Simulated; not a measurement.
Several starts with the same atoms were relaxed. H8OSi3. Multiplicity 1 throughout.

Level of theory: PBE0/def2-TZVP, restricted.

|  | start | first stationary point | final structure | point group | ΔE (kcal/mol) |
|---|---|---|---|---|---|
| A | [SiH3]O[SiH2][SiH3] | minimum | same bonds | C1 | 0.0 |
| B | O[SiH2][SiH2][SiH3] | minimum | same bonds | C1 | 19.5 |
| C | O[SiH]([SiH3])[SiH3] | minimum | same bonds | C1 | 21.6 |

ΔE is the electronic energy of the final structure above the lowest one found. Bonds are judged by distance (1.2 times the sum of covalent radii, 1.32 for bridging hydrogen, 1.5 where pieces are held stiffly; atoms across a flat four-ring of two O, N, S or halogen bridges, and doubly bridged s-block atoms, are not joined). These are local relaxations, not a global search. Each isomer stands in the conformation that its start led to.
